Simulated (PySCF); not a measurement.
# PaBe: f occupation and spin

Unrestricted PBE0; Pa ANO-RCC-VDZP, Be ANO-RCC-VDZP; spin-free X2C with a Gaussian nucleus (PySCF 2.14). The search starts from ions with several 5f fillings and holds each by maximum overlap.

The lowest solution has 2Ms+1 = 6, about 1.8 5f electrons, near 2.60 Å.

The lowest solution of each spin and filling, followed along the bond (rough minima from three points):

```
2Ms+1  5f population  ⟨S²⟩ at the start  R at minimum (Å)  Te (eV)
    6           1.78               8.76              2.60     0.00
    4           1.65               4.39              2.60     0.14
    2           1.63               2.45              2.74     0.25
    2           1.39               2.46              2.71     0.42
```

Solutions at the starting distance of 2.495 Å, counted from the lowest; the search is not exhaustive:

| 2Ms+1 | 5f population | E (eV) | ⟨S²⟩ | ⟨Lz²⟩ | μ (D) |
| --- | --- | --- | --- | --- | --- |
| 6 | 1.78 | 0.00 | 8.76 | 10.3 | -2.34 |
| 6 | 1.75 | 0.02 | 8.76 | 7.5 | -2.56 |
| 6 | 1.99 | 0.10 | 8.75 | 10.0 | -2.66 |
| 4 | 1.65 | 0.13 | 4.39 | 9.0 | -1.57 |
| 4 | 1.57 | 0.21 | 4.26 | 4.4 | -1.60 |
| 4 | 1.50 | 0.30 | 3.81 | 4.4 | -1.01 |
| 2 | 1.63 | 0.32 | 2.45 | 11.4 | -1.53 |
| 6 | 1.69 | 0.45 | 8.77 | 11.0 | -3.34 |
| 2 | 1.39 | 0.46 | 2.46 | 5.4 | -1.77 |
| 6 | 1.79 | 0.46 | 8.77 | 11.5 | -3.30 |
| 6 | 1.67 | 0.51 | 8.77 | 12.7 | -3.26 |
| 2 | 1.99 | 0.58 | 2.84 | 12.2 | -3.02 |
| 2 | 1.99 | 0.59 | 2.35 | 9.9 | -1.66 |
| 4 | 1.90 | 0.62 | 3.91 | 10.3 | -1.09 |

Partly filled real f orbitals mix terms, so no term symbols are given. A population far from a whole number shows f orbitals mixing with d and ligand orbitals, not a clean configuration. A positive dipole means Pa(−)Be(+).

These are scalar-relativistic numbers at best; spin–orbit coupling would shift them, the dissociation energy most. With d or f electrons several states lie close, and the lowest PBE0 determinant need not be the measured ground state.

Run time: the PySCF run behind this (2 atoms in its input) needed 7.1 min on 2 threads of Intel Xeon 6975P-C (Granite Rapids). The host was shared with other jobs.
